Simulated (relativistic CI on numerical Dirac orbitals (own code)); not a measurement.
What each ingredient does to the levels of Hs LX

Base calculation: Dirac-Coulomb-Breit CI, orbitals from a KLI potential per configuration, model QED, unscaled Slater integrals.

Configurations in the expansion (outside the closed core [Ar] 3d10): 4s2 4p6 4d10 4f3, 4s2 4p6 4d9 4f4, 4s2 4p5 4d10 4f4, 4s2 4p6 4d10 4f2 5s, 4s2 4p6 4d10 4f2 5p, 4s2 4p6 4d10 4f 5s2, 4s 4p6 4d10 4f4, 4s2 4p6 4d9 4f3 5s, 4s2 4p6 4d10 4f 5s 5p, 4s2 4p6 4d10 4f2 5d, 4s2 4p6 4d9 4f2 5s2, 4s2 4p6 4d10 4f2 6s, 4s 4p6 4d10 4f2 5s2. Levels of other configurations are missing.

Variants: (1) valence Slater integrals scaled by 0.9; (2) Breit term removed; (3) configuration mixing switched off. Shifts of the energy above 4s2 4p6 4d10 4f3 4I°_9/2, in cm⁻¹, for the lowest level and the first level of each name with at least 55 % of one term (blank where a level changes its place among those of its configuration and J or its character, or is not in the variant):

| Level | Base | Δ(1) | Δ(2) | Δ(3) |
| --- | --- | --- | --- | --- |
| 4s2 4p6 4d10 4f3 4I°_9/2 | 0 | 0 | 0 | 0 |
| 4s2 4p6 4d10 4f3 4I°_11/2 | 274974 | +1976 | +9452 | -387 |
| 4s2 4p6 4d10 4f3 2K°_13/2 | 345004 | -4778 | +13688 | +173 |
| 4s2 4p6 4d10 4f3 4F°_5/2 | 348025 | -4691 | +4672 | +1986 |
| 4s2 4p6 4d10 4f3 4G°_7/2 | 390276 | -8319 | +4479 | +2427 |
| 4s2 4p6 4d10 4f3 4D°_1/2 | 412552 | -11023 | +4152 | +2917 |
| 4s2 4p6 4d10 4f3 4I°_13/2 | 580691 | +280 | +19112 | -323 |
| 4s2 4p6 4d10 4f3 2H°_11/2 | 635390 | -4580 | +18172 | +1146 |
| 4s2 4p6 4d10 4f3 2D°_5/2 | 674925 | -7775 | +13661 | +1690 |
| 4s2 4p6 4d10 4f3 2P°_1/2 | 696182 | -9841 | +12214 | +1886 |
| 4s2 4p6 4d10 4f3 2I°_13/2 | 700311 | -11311 | +21522 | +959 |
| 4s2 4p6 4d10 4f3 2L°_17/2 | 708950 | -12480 | +26671 | +1552 |

At this charge energies of transitions that change n are usually good to better than 1 %, and those within a shell (Δn = 0) to a few per cent.

Ionisation energy from the two ground configurations alone: base 3681.89 eV; Breit term removed 3683.74 eV.

LS names give the leading component of a level, which can be under half, so a name can repeat, a term be missing and a line seem to break the LS rules.

Timing: 4 timed runs behind this took 1.9 to 2.2 s of wall time each, on one thread (processor not recorded).
